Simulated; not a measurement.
Reactions of C2H7BFNS, SMILES `CSCB(N)F`.

Program: an electronic-structure code. Geometries: PBE0-D4/def2-TZVP. ΔE: electronic, gas phase. CCSD(T)/CBS adds triple-zeta CCSD(T) − MP2 to the extrapolated MP2 energy (def2 sets, frozen cores). This one scheme is used for every species. Double bonds are as drawn, so ΔE can hold a change between cis and trans. def2 core potentials past Kr. For Br, Sn outer-core shells are correlated without core-valence functions, which leaves a few kJ/mol of doubt a bond. Scalar relativity is left out up to krypton. One conformer a species, not always the lowest. Close contacts that the SMILES don't draw, and that count in the energies: Al···S 2.49 Å in `CSC[CH2][AlH2]`.

**Question.** Order these by ΔE at CCSD(T)/CBS, lowest first. (Estimate.)
A. `CSCB(N)F` + H₂O → `NB(O)F` + `CSC`
B. `CSCB(N)F` + `[AlH2][CH2]Cl` → `NB(F)Cl` + `CSC[CH2][AlH2]`
C. `CSCB(N)F` + `[Br][SnH3]` → `NB(F)Br` + `CS[CH2][SnH3]`
D. `CSCB(N)F` + `N/C=C/[SiH3]` → `NB(F)/C=C/[SiH3]` + `CSCN`
E. `CSCB(N)F` + CH₃SH → `CSB(N)F` + `CSC`
F. `CSCB(N)F` + NH₃ → `NB(N)F` + `CSC`
G. `CSCB(N)F` + H₂O → `CSCO` + `NBF`

**Answer.** B (-34.0 kcal/mol), A (-23.5 kcal/mol), F (-18.1 kcal/mol), E (-11.3 kcal/mol), D (+6.4 kcal/mol), C (+13.9 kcal/mol), G (+20.8 kcal/mol).

Largest T1 diagnostic: 0.012, for `N/C=C/[SiH3]`.

Wall-clock times of runs on species here: PBE0-D4/def2-TZVP vibrational analysis (15 runs), 0.8 s to 3.2 min each. They ran on 2 to 4 threads of various AMD EPYC, Arm Neoverse and Intel Xeon processors (where recorded). Some shared hosts; development build.
